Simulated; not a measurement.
**Which isomer of C2H4AlN gives these data?**

These gas-phase data were calculated for one isomer of C2H4AlN at B3LYP/6-31G* (harmonic, unscaled wavenumbers; equilibrium rotational constants with average atomic masses):

```
rotational constants            : 36.35, 2.603, 2.466 GHz
all wavenumbers above 1500 cm⁻¹ : 3156, 3089, 3036, 2944, 1810, 1502
```

Candidates:

(1) `C=C=[N][AlH2]`, a singlet
(2) `CC=[N][Al]`, a singlet

Q: Which structure fits?

A: Candidate (2). No mode falls between 1950 and 2350 cm⁻¹, where the C=C=X stretch of (1) would stand.

The same quantities for all candidates:

```tsv
	rotational constants (GHz)	wavenumbers above 1500 cm⁻¹	E above the lowest, B3LYP/6-31G* (kcal/mol)
(1)	87.54, 2.387, 2.324	3280, 3195, 2207, 1988, 1972	11.0
(2)	36.35, 2.603, 2.466	3156, 3089, 3036, 2944, 1810, 1502	0.0
```

Harmonic stretches to hydrogen usually lie a few per cent above observed fundamentals. Each candidate is one conformer. Programs: an electronic-structure code.

Run times: 4 timed runs behind this (inputs of 8 atoms) took 12 to 41 s of wall time each, on 2 threads of Arm Neoverse V2. The hosts were shared, so the times are rough. The program was a development build.
